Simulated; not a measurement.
Reactions of C2H8OSi2, SMILES `CC(=O)[SiH2][SiH3]`.

Program: an electronic-structure code. Geometries: PBE0-D4/def2-TZVP. ΔE: electronic, gas phase. CCSD(T)/CBS is the MP2 limit (def2-TZVPP, def2-QZVPP) plus CCSD(T) − MP2 in def2-TZVPP, frozen cores. This one scheme is used for every species. DFT in def2-TZVPP. For Br outer-core shells are correlated without core-valence functions, which leaves a few kJ/mol of doubt a bond. Scalar relativity is left out up to krypton. One conformer a species, not always the lowest.

```csv
reaction,MP2/CBS(def2) (kJ/mol),B2PLYP (kJ/mol)
`CC(=O)[SiH2][SiH3]` + `N=C(O)Br` → `COC(=N)Br` + `O=C[SiH2][SiH3]`,76,69
`CC(=O)[SiH2][SiH3]` + `C=CCl` → `C=C(Cl)C(C)=O` + `[SiH3][SiH3]`,-16,-12
`CC(=O)[SiH2][SiH3]` → `O[Si@H]1C[C@@H]1[SiH3]`,-128,-89
`CC(=O)[SiH2][SiH3]` → `C=CO[SiH2][SiH3]`,-54,-51
`CC(=O)[SiH2][SiH3]` + H₂ → `CC(=O)[SiH3]` + SiH₄,-13,-23
`CC(=O)[SiH2][SiH3]` → `CC(=O)[SiH3]` + `[SiH2]`,257,235
`CC(=O)[SiH2][SiH3]` + H₂ → `O=C[SiH2][SiH3]` + CH₄,-28,-38
`CC(=O)[SiH2][SiH3]` + `ClC1O[SiH2]1` → `[SiH3]C1(Cl)O[SiH2]1` + `CC(=O)[SiH3]`,-2,6
`CC(=O)[SiH2][SiH3]` + NH₃ → `CC(=O)[SiH2]N` + SiH₄,-52,-51
`CC(=O)[SiH2][SiH3]` → `C=C[SiH2][SiH2]O`,-124,-108
```

(1) Give the CCSD(T)/CBS values in the same order. (Estimate.)

Largest T1 diagnostic: 0.016, for `O=C[SiH2][SiH3]`.

Results:

(1) Computed: 72, -12, -103, -53, -14, 242, -32, 5, -45, -117 kJ/mol.

Wall-clock times of runs on species here (2 to 13 atoms): PBE0-D4/def2-TZVPP single point (19 runs), 0.05 to 4.8 s each; PBE0-D4/def2-TZVP vibrational analysis (15 runs), 0.15 s to 3.8 min each. They ran on 2 to 4 threads of various AMD EPYC, Arm Neoverse and Intel Xeon processors (where recorded). Some hosts were shared with other jobs. The program was a development build.
